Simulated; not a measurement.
Ideal-gas functions of `FBSCF` at 600 K and 1 bar, from a frequency run at PBE0-D4/def2-TZVP.

Molar mass 95.91 g/mol, point group C1 (symmetry number 1), electronic degeneracy 1, moments of inertia 88.84, 169.643, 234.853 u Å². Harmonic wavenumbers (cm⁻¹, unscaled): 56, 192, 205, 375, 453, 732, 768, 837, 959, 1077, 1090, 1265, 1309, 1370, 1480, 2655, 3089, 3160.

Use S(trans) = R[1.5 ln M + 2.5 ln T − 1.1517]; rotational temperatures θ = 24.2544 K / I; S(rot) = R[ln(√π/σ · √(T³/θAθBθC)) + 1.5]; for each mode x = 1.438777 ν̃/T, S = R[x/(eˣ − 1) − ln(1 − e⁻ˣ)] and H = RT x/(eˣ − 1); 1 cm⁻¹ = 0.0119627 kJ/mol; R = 8.31446 J/(mol·K).

By hand: the entropy, in J/(mol·K).

Translation 180.3. Rotation: θ = 0.273, 0.143, 0.1033 K, giving 119.9. Vibration, mode by mode: 25.01, 14.84, 14.30, 9.47, 8.02, 4.63, 4.32, 3.79, 3.01, 2.41, 2.35, 1.69, 1.55, 1.38, 1.12, 0.11, 0.04, 0.04, in all 98.1. Electronic 0.0. Sum 398.3 J/(mol·K).

By hand: H − E and G − E in kJ/mol, counted from the electronic energy.

Zero-point energy ½ × 21072 × 0.0119627 = 126.0; thermal vibration 29.5; translation, rotation and pV give 4 RT = 20.0. H − E = 175.5 kJ/mol, and G − E = 175.5 − 600 × 398.3/1000 = -63.5 kJ/mol.

Vibration gives 25 % of the entropy, 25.0 J/(mol·K) of it from the mode under 150 cm⁻¹: soft modes count most, and the harmonic formula is weakest for them. The sum counts one conformer and one mirror image; others add a mixing term.

Wall-clock times of runs on this molecule (8 atoms): PBE0-D4/def2-TZVP relaxation, 39 s; PBE0-D4/def2-TZVP vibrational analysis, 2.3 min. They ran on 2 threads of Arm Neoverse V1. The hosts were shared with other jobs. The program was a development build.
